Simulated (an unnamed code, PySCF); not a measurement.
Pair of molecules: HI (SMILES I) (first 2 atoms) with Si2H6 (SMILES [SiH3][SiH3]); geometry from B3LYP-D3(BJ)/def2-TZVP, rigid monomers moved along the line of their centres of mass till H2···Si3 is 2.80 Å.
(charge 0, multiplicity 1):
```xyz
10

I     -0.612    -0.355    -0.570
H      0.324    -0.252     0.743
Si    -0.430    -0.003     3.432
Si     0.065     0.180     5.716
H     -1.249    -1.208     3.163
H      0.829    -0.117     2.650
H     -1.163     1.192     2.953
H     -1.188     0.299     6.501
H      0.899     1.381     5.964
H      0.805    -1.020     6.177
```

Monomers are frozen at their geometry in the pair; levels with a basis set take the counterpoise correction.

Cores are frozen in the correlated methods. Filled d and f shells under p-block atoms count as core. CBS: X⁻³ extrapolation of the correlation energy, Hartree–Fock from the larger set.

Programs: the unnamed code with Gaussian orbitals; PySCF for the dispersion terms. Each number belongs to the level named beside it. In def2 rows elements past Kr take small-core potentials, without spin–orbit coupling.

PBE/def2-TZVPPD gives 0.6 kJ/mol for the interaction energy.

**Question.** Where do these levels fall relative to PBE: PBE-D3(BJ)/def2-TZVPPD, r2SCAN/def2-TZVPPD, PBE0/def2-TZVPPD, wB97M-V/def2-TZVPPD, MP2/CBS(def2-SVPD, def2-TZVPPD), MP2/CBS(def2-SVPD, def2-TZVPPD) + ΔCCSD(T)/def2-SVPD.

**Answer.** PBE-D3(BJ)/def2-TZVPPD -5.6; r2SCAN/def2-TZVPPD -0.7; PBE0/def2-TZVPPD 0.9; wB97M-V/def2-TZVPPD -1.6; MP2/CBS(def2-SVPD, def2-TZVPPD) -2.0; MP2/CBS(def2-SVPD, def2-TZVPPD) + ΔCCSD(T)/def2-SVPD -0.8 kJ/mol. 1 of 6 lie above PBE; the widest gap is to PBE-D3(BJ)/def2-TZVPPD.
